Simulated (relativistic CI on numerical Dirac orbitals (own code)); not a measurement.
# Energy levels of Og LXIII

Computed by Dirac-Coulomb-Breit CI, separate exchange-only KLI orbitals for each configuration, QED by a radiative potential, unscaled Slater integrals (own radial code, finite nucleus).

Configuration list (outside the closed core [Ar] 3d10): 4s2 4p6 4d10 4f10, 4s2 4p6 4d9 4f11, 4s2 4p6 4d8 4f12, 4s2 4p6 4d10 4f9 5s, 4s2 4p6 4d10 4f8 5s2, 4s2 4p5 4d10 4f11, 4s2 4p4 4d10 4f12, 4s 4p6 4d10 4f11, 4s2 4p5 4d9 4f12, 4p6 4d10 4f12, 4s 4p6 4d9 4f12. Levels of other configurations are missing.

The lowest level is 4s2 4p6 4d10 4f10 5I_8, with 45 % of that term; Hund's rules for 4s2 4p6 4d10 4f10 give 5I with J = 8, in agreement.

| No. | Configuration | Term | J | E (cm⁻¹) | % | Next component (%) | Lifetime (s) | jj configuration (%) |
| --- | --- | --- | --- | --- | --- | --- | --- | --- |
| 1 | 4s2 4p6 4d10 4f10 | 5I | 8 | 0 | 45 | 41 3K |  | 4f7/2^4 (99) |
| 2 | 4s2 4p6 4d10 4f10 | 3G | 5 | 73529 | 47 | 16 3H |  | 4f7/2^4 (99) |
| 3 | 4s2 4p6 4d10 4f10 | 3D | 2 | 83461 | 29 | 23 1D |  | 4f7/2^4 (100) |
| 4 | 4s2 4p6 4d10 4f10 | 3H | 6 | 130555 | 48 | 24 5G | 2.93e-02 | 4f7/2^4 (97) |
| 5 | 4s2 4p6 4d10 4f10 | 3F | 4 | 147556 | 49 | 15 3G | 5.47e-01 | 4f7/2^4 (97) |
| 6 | 4s2 4p6 4d10 4f10 | 3F | 4 | 154618 | 38 | 25 1G | 1.06e-01 | 4f7/2^4 (98) |
| 7 | 4s2 4p6 4d10 4f10 | 1D | 2 | 219440 | 28 | 25 3P | 1.06e-02 | 4f7/2^4 (96) |
| 8 | 4s2 4p6 4d10 4f10 | 3P | 0 | 336584 | 56 | 28 1S | 1.24e-01 | 4f7/2^4 (94) |
| 9 | 4s2 4p6 4d10 4f10 | 5I | 7 | 410308 | 69 | 27 3K | 4.36e-07 | 4f5/2^5 4f7/2^5 (99) |
| 10 | 4s2 4p6 4d10 4f10 | 5I | 8 | 445044 | 41 | 24 1L | 7.42e-07 | 4f5/2^5 4f7/2^5 (98) |
| 11 | 4s2 4p6 4d10 4f10 | 5F | 5 | 480909 | 37 | 24 3H | 6.44e-07 | 4f5/2^5 4f7/2^5 (98) |
| 12 | 4s2 4p6 4d10 4f10 | 3G | 4 | 482238 | 39 | 25 5F | 5.05e-07 | 4f5/2^5 4f7/2^5 (99) |
| 13 | 4s2 4p6 4d10 4f10 | 3H | 6 | 489698 | 38 | 35 5G | 1.40e-06 | 4f5/2^5 4f7/2^5 (97) |
| 14 | 4s2 4p6 4d10 4f10 | 3L | 9 | 491680 | 78 | 22 3M | 5.63e-06 | 4f5/2^5 4f7/2^5 (100) |
| 15 | 4s2 4p6 4d10 4f10 | 3D | 1 | 496631 | 54 | 23 5F | 6.36e-07 | 4f5/2^5 4f7/2^5 (100) |
| 16 | 4s2 4p6 4d10 4f10 | 5F | 3 | 496657 | 36 | 33 3D | 8.39e-07 | 4f5/2^5 4f7/2^5 (99) |
| 17 | 4s2 4p6 4d10 4f10 | 5S | 2 | 499186 | 35 | 29 3F | 7.55e-07 | 4f5/2^5 4f7/2^5 (99) |
| 18 | 4s2 4p6 4d10 4f10 | 3I | 7 | 523169 | 52 | 18 1K | 4.93e-06 | 4f5/2^5 4f7/2^5 (99) |
| 19 | 4s2 4p6 4d10 4f10 | 5G | 5 | 526421 | 46 | 21 5F | 6.51e-07 | 4f5/2^5 4f7/2^5 (97) |
| 20 | 4s2 4p6 4d10 4f10 | 3M | 10 | 527987 | 79 | 21 1N | 4.65e-03 | 4f5/2^5 4f7/2^5 (99) |
| 21 | 4s2 4p6 4d10 4f10 | 5D | 4 | 539473 | 28 | 26 1G | 1.16e-06 | 4f5/2^5 4f7/2^5 (98) |
| 22 | 4s2 4p6 4d10 4f10 | 3F | 3 | 541142 | 45 | 25 5G | 5.84e-07 | 4f5/2^5 4f7/2^5 (99) |
| 23 | 4s2 4p6 4d10 4f10 | 1I | 6 | 557893 | 34 | 31 3H | 4.10e-06 | 4f5/2^5 4f7/2^5 (99) |
| 24 | 4s2 4p6 4d10 4f10 | 3G | 5 | 564614 | 34 | 26 3H | 1.87e-06 | 4f5/2^5 4f7/2^5 (98) |
| 25 | 4s2 4p6 4d10 4f10 | 3H | 6 | 576665 | 26 | 22 3I | 1.36e-06 | 4f5/2^5 4f7/2^5 (96) |
| 26 | 4s2 4p6 4d10 4f10 | 3H | 4 | 577644 | 34 | 29 1G | 1.59e-06 | 4f5/2^5 4f7/2^5 (99) |
| 27 | 4s2 4p6 4d10 4f10 | 1D | 2 | 578982 | 38 | 20 3F | 5.57e-06 | 4f5/2^5 4f7/2^5 (97) |
| 28 | 4s2 4p6 4d10 4f10 | 5D | 3 | 579469 | 41 | 36 3F | 7.11e-07 | 4f5/2^5 4f7/2^5 (98) |
| 29 | 4s2 4p6 4d10 4f10 | 3K | 8 | 593793 | 43 | 40 1L | 1.30e-04 | 4f5/2^5 4f7/2^5 (98) |
| 30 | 4s2 4p6 4d10 4f10 | 3I | 7 | 617691 | 36 | 33 3K | 6.35e-06 | 4f5/2^5 4f7/2^5 (98) |
| 31 | 4s2 4p6 4d10 4f10 | 1G | 4 | 633222 | 30 | 29 3H | 1.36e-06 | 4f5/2^5 4f7/2^5 (96) |
| 32 | 4s2 4p6 4d10 4f10 | 3F | 2 | 634784 | 53 | 19 3P | 1.23e-06 | 4f5/2^5 4f7/2^5 (97) |
| 33 | 4s2 4p6 4d10 4f10 | 5D | 1 | 635617 | 44 | 41 3P | 6.25e-07 | 4f5/2^5 4f7/2^5 (97) |
| 34 | 4s2 4p6 4d10 4f10 | 3G | 3 | 641819 | 36 | 29 1F | 6.65e-06 | 4f5/2^5 4f7/2^5 (97) |
| 35 | 4s2 4p6 4d10 4f10 | 3H | 5 | 654590 | 42 | 31 3G | 1.64e-06 | 4f5/2^5 4f7/2^5 (98) |
| 36 | 4s2 4p6 4d10 4f10 | 3G | 4 | 734902 | 44 | 21 3F | 4.68e-06 | 4f5/2^5 4f7/2^5 (95) |
| 37 | 4s2 4p6 4d10 4f10 | 1I | 6 | 744149 | 41 | 35 3I | 2.59e-05 | 4f5/2^5 4f7/2^5 (97) |
| 38 | 4s2 4p6 4d10 4f10 | 3F | 3 | 752546 | 54 | 20 3G | 1.48e-06 | 4f5/2^5 4f7/2^5 (99) |
| 39 | 4s2 4p6 4d10 4f10 | 3P | 0 | 763367 | 88 | 11 1S | 1.77e-05 | 4f5/2^5 4f7/2^5 (85) |
| 40 | 4s2 4p6 4d10 4f10 | 3D | 2 | 778835 | 40 | 24 3F | 6.50e-06 | 4f5/2^5 4f7/2^5 (93) |
| 41 | 4s2 4p6 4d10 4f10 | 3P | 1 | 786495 | 58 | 34 3D | 1.61e-06 | 4f5/2^5 4f7/2^5 (97) |
| 42 | 4s2 4p6 4d10 4f10 | 3H | 5 | 786920 | 50 | 43 1H | 4.33e-06 | 4f5/2^5 4f7/2^5 (99) |
| 43 | 4s2 4p6 4d10 4f10 | 5I | 6 | 848211 | 66 | 20 3H | 2.46e-07 | 4f5/2^4 4f7/2^6 (98) |
| 44 | 4s2 4p6 4d10 4f10 | 5I | 5 | 892864 | 35 | 24 3G | 3.42e-07 | 4f5/2^4 4f7/2^6 (98) |
| 45 | 4s2 4p6 4d10 4f10 | 3K | 7 | 896652 | 27 | 24 3L | 3.95e-07 | 4f5/2^4 4f7/2^6 (97) |
| 46 | 4s2 4p6 4d10 4f10 | 3K | 8 | 901492 | 39 | 37 3M | 4.08e-07 | 4f5/2^4 4f7/2^6 (99) |
| 47 | 4s2 4p6 4d10 4f10 | 5I | 4 | 903156 | 28 | 19 5F | 2.96e-07 | 4f5/2^4 4f7/2^6 (98) |
| 48 | 4s2 4p6 4d10 4f10 | 5F | 2 | 911007 | 65 | 30 1D | 3.33e-07 | 4f5/2^4 4f7/2^6 (99) |
| 49 | 4s2 4p6 4d10 4f10 | 3G | 3 | 920183 | 38 | 25 5F | 3.28e-07 | 4f5/2^4 4f7/2^6 (99) |
| 50 | 4s2 4p6 4d10 4f10 | 3P | 1 | 934882 | 59 | 30 5F | 4.53e-07 | 4f5/2^4 4f7/2^6 (97) |
| 51 | 4s2 4p6 4d10 4f10 | 3M | 9 | 935315 | 78 | 22 3L | 6.18e-07 | 4f5/2^4 4f7/2^6 (100) |
| 52 | 4s2 4p6 4d10 4f10 | 5S | 2 | 936729 | 37 | 22 1D | 3.55e-07 | 4f5/2^4 4f7/2^6 (98) |
| 53 | 4s2 4p6 4d10 4f10 | 5G | 4 | 943264 | 39 | 27 3F | 2.92e-07 | 4f5/2^4 4f7/2^6 (98) |
| 54 | 4s2 4p6 4d10 4f10 | 3G | 4 | 947426 | 24 | 23 5G | 5.68e-07 | 4f5/2^4 4f7/2^6 (99) |
| 55 | 4s2 4p6 4d10 4f10 | 3L | 8 | 952316 | 41 | 40 1L | 9.30e-07 | 4f5/2^4 4f7/2^6 (98) |
| 56 | 4s2 4p6 4d10 4f10 | 3K | 6 | 953433 | 43 | 43 3H | 6.44e-07 | 4f5/2^4 4f7/2^6 (98) |
| 57 | 4s2 4p6 4d10 4f10 | 3F | 2 | 964156 | 36 | 27 5G | 4.09e-07 | 4f5/2^4 4f7/2^6 (98) |
| 58 | 4s2 4p6 4d10 4f10 | 5D | 3 | 969570 | 30 | 27 3F | 5.63e-07 | 4f5/2^4 4f7/2^6 (99) |
| 59 | 4s2 4p6 4d10 4f10 | 3K | 7 | 971186 | 33 | 26 3L | 8.30e-07 | 4f5/2^4 4f7/2^6 (98) |
| 60 | 4s2 4p6 4d10 4f10 | 3I | 5 | 972106 | 41 | 24 3H | 5.69e-07 | 4f5/2^4 4f7/2^6 (98) |
| 61 | 4s2 4p6 4d10 4f10 | 3P | 0 | 972563 | 77 | 20 5D | 7.16e-07 | 4f5/2^4 4f7/2^6 (95) |
| 62 | 4s2 4p6 4d10 4f10 | 3I | 6 | 986468 | 43 | 32 1I | 7.55e-07 | 4f5/2^4 4f7/2^6 (98) |
| 63 | 4s2 4p6 4d10 4f10 | 1N | 10 | 1004349 | 79 | 21 3M | 1.49e-06 | 4f5/2^4 4f7/2^6 (99) |
| 64 | 4s2 4p6 4d10 4f10 | 3H | 4 | 1010466 | 39 | 37 3F | 4.91e-07 | 4f5/2^4 4f7/2^6 (99) |
| 65 | 4s2 4p6 4d10 4f10 | 3H | 5 | 1011307 | 46 | 23 3G | 6.20e-07 | 4f5/2^4 4f7/2^6 (98) |
| 66 | 4s2 4p6 4d10 4f10 | 5D | 2 | 1025410 | 57 | 25 3P | 3.21e-07 | 4f5/2^4 4f7/2^6 (98) |
| 67 | 4s2 4p6 4d10 4f10 | 3F | 3 | 1032868 | 53 | 29 3G | 5.87e-07 | 4f5/2^4 4f7/2^6 (98) |
| 68 | 4s2 4p6 4d10 4f10 | 3K | 6 | 1035440 | 49 | 35 3H | 4.47e-07 | 4f5/2^4 4f7/2^6 (99) |
| 69 | 4s2 4p6 4d10 4f10 | 1L | 8 | 1043538 | 54 | 37 3K | 1.27e-06 | 4f5/2^4 4f7/2^6 (99) |
| 70 | 4s2 4p6 4d10 4f10 | 3G | 4 | 1046583 | 41 | 38 3H | 7.43e-07 | 4f5/2^4 4f7/2^6 (99) |

Energies count from the lowest computed level; lifetimes are radiative, by E1, M1, E2, M2 decay to levels of this space only; some are left blank where a channel outside the calculation adds to the decay or the decay crosses a small, uncertain gap. Filled j subshells are mostly left out of the jj labels.

The mean weight of the leading LS term, summed over parents, in these 70 levels is 45 %, and that of the leading jj configuration (from the same eigenvectors) 98 %, so jj coupling describes them better and the LS labels are nominal.

At this charge energies of transitions that change n are usually good to better than 1 %, and those within a shell (Δn = 0) to a few per cent.

LS names give the leading component of a level, which can be under half, so a name can repeat, a term be missing and a line seem to break the LS rules.

Run time: the calculation behind this needed 1.2 s of wall time on one thread (processor not recorded).
